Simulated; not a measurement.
A set of 12 reactions (group exchange), with CCSD(T)/CBS values in kJ/mol:

```tsv
reaction	ΔE
`Cl[BH][ZnH]` + `CCC(=N)N` → `N=C(N)BCl` + `C[CH2][ZnH]`	-18.7
`CB(C)Cl` + GeH₄ → `C[B](C)[GeH3]` + HCl	109.6
`[F][In]([F])[SiH3]` + `CCOC#N` → `[CH3][In]([F])[SiH3]` + `N#COCF`	125.8
`BN([SiH3])[SiH2]F` + `C#CCC` → `BCC#C` + `CN([SiH3])[SiH2]F`	159.7
`B[SiH](S)[SiH2]C` + `FBBF` → `BB(F)BF` + `C[SiH2][SiH2]S`	8.2
`N[SiH](S)CCl` + `CCCCN` → `N[SiH](N)S` + `CCCCCCl`	-113.1
`[OH][Al]([F])[CH2][SeH]` + `[F][GaH][SH]` → `[F][Ga]([SH])[SeH]` + `[CH3][Al]([OH])[F]`	-144.8
`[OH][Al]([F])[CH2][SeH]` + SiH₄ → `[OH][Al]([F])[SiH3]` + `C[SeH]`	3.8
`N[Si@@H]1[SiH2][C@H]1[SiH3]` + `OBF` → `OB(F)[SiH3]` + `N[SiH]1C[SiH2]1`	56.5
`O[Si@H](F)[Si@H](O)F` + BH₃ → `B[SiH](O)F` + `O[SiH2]F`	-3.7
`CC(N)[SiH2]N` + `CC(C)Cl` → `CC(Cl)[SiH2]N` + `CC(C)N`	-7.8
`F/C=C(\F)CF` + `FC(F)F` → `FC/C(F)=C\C(F)(F)F` + H–F	-68.5
```

Calculated with an electronic-structure code (gas phase, PBE0-D4/def2-TZVP geometries, no zero-point term in ΔE). CCSD(T)/CBS is the MP2 limit (def2-TZVPP, def2-QZVPP) plus CCSD(T) − MP2 in def2-TZVPP, frozen cores. This one scheme is used for every species. Double bonds are as drawn, so ΔE can hold a change between cis and trans. DFT in def2-TZVPP. B3LYP here is the variant with VWN-RPA as its local correlation; programs differ in this. def2 core potentials past Kr. For Ga, Ge, In, Se outer-core shells are correlated without core-valence functions, which leaves a few kJ/mol of doubt a bond. Scalar relativity is left out up to krypton. Each species was taken in one conformer, which may not be the lowest. Close contacts that the SMILES don't draw, and that count in the energies: Se···Al 2.74 Å in `[OH][Al]([F])[CH2][SeH]`.

Problem. Give the mean, mean absolute and largest difference (level minus CCSD(T)/CBS, kJ/mol) for: r2SCAN-D4, PBE0-D4, B3LYP-D4, ωB97X-V, ωB97M-V, B2PLYP, PBE, r2SCAN, B3LYP, SCS-MP2/def2-TZVPP, HF/def2-QZVPP, MP2/def2-QZVPP, HF/CBS(def2), CCSD/CBS(def2). (Estimate.)

Solution. The program gave:
```json
{"level": "r2SCAN-D4", "mean": "0.2", "mean absolute": "3.8", "largest": "9.4"}
{"level": "PBE0-D4", "mean": "-0.5", "mean absolute": "5.2", "largest": "9.8"}
{"level": "B3LYP-D4", "mean": "0.5", "mean absolute": "4.8", "largest": "14.9"}
{"level": "ωB97X-V", "mean": "0.6", "mean absolute": "5.2", "largest": "11.8"}
{"level": "ωB97M-V", "mean": "1.1", "mean absolute": "3.6", "largest": "7.7"}
{"level": "B2PLYP", "mean": "-0.2", "mean absolute": "4.2", "largest": "14.4"}
{"level": "PBE", "mean": "-1.9", "mean absolute": "8.2", "largest": "-20.8"}
{"level": "r2SCAN", "mean": "0.0", "mean absolute": "4.1", "largest": "11.4"}
{"level": "B3LYP", "mean": "-1.3", "mean absolute": "6.9", "largest": "24.6"}
{"level": "SCS-MP2/def2-TZVPP", "mean": "1.1", "mean absolute": "3.1", "largest": "7.5"}
{"level": "HF/def2-QZVPP", "mean": "1.7", "mean absolute": "10.1", "largest": "32.6"}
{"level": "MP2/def2-QZVPP", "mean": "0.9", "mean absolute": "4.2", "largest": "10.1"}
{"level": "HF/CBS(def2)", "mean": "1.8", "mean absolute": "10.2", "largest": "32.7"}
{"level": "CCSD/CBS(def2)", "mean": "-0.3", "mean absolute": "1.7", "largest": "3.8"}
```

The largest T1 diagnostic in the set is 0.016, for `[F][In]([F])[SiH3]` (customary mark 0.02).

CCSD(T)/CBS is a level of theory with its own doubt, and the functionals carry their triple-zeta basis error, so these figures describe this set and don't rank the functionals.

Wall times of runs on species here (2 to 17 atoms): PBE0-D4/def2-TZVPP single point (47 runs), 0.15 to 9.5 s each on 2 to 4 threads, plus one NVIDIA H100 GPU for 2 of the runs; r2SCAN-D4/def2-TZVPP single point (47 runs), 0.5 to 13 s each on 2 to 4 threads, plus one NVIDIA H100 GPU for 2 of the runs; B97M-V/def2-TZVPP single point (37 runs), 0.45 to 15 s each on 2 to 4 threads, plus one NVIDIA H100 GPU for 2 of the runs; CCSD(T)/def2-QZVPP single point (11 runs), 0.75 to 80 s each on 2 to 4 threads, plus one NVIDIA H100 GPU for 4 of the runs; PBE0-D4/def2-TZVP relaxation (47 runs), 0.65 s to 3.1 min each on 2 to 4 threads, plus one NVIDIA H100 GPU for 3 of the runs; PBE0-D4/def2-TZVP vibrational analysis (36 runs), 1.2 s to 3.4 min each on 2 to 4 threads, plus one NVIDIA H100 GPU for 2 of the runs. They ran on various AMD EPYC, Arm Neoverse and Intel Xeon processors (where recorded). Some hosts and some GPUs were shared with other jobs. The program was a development build.
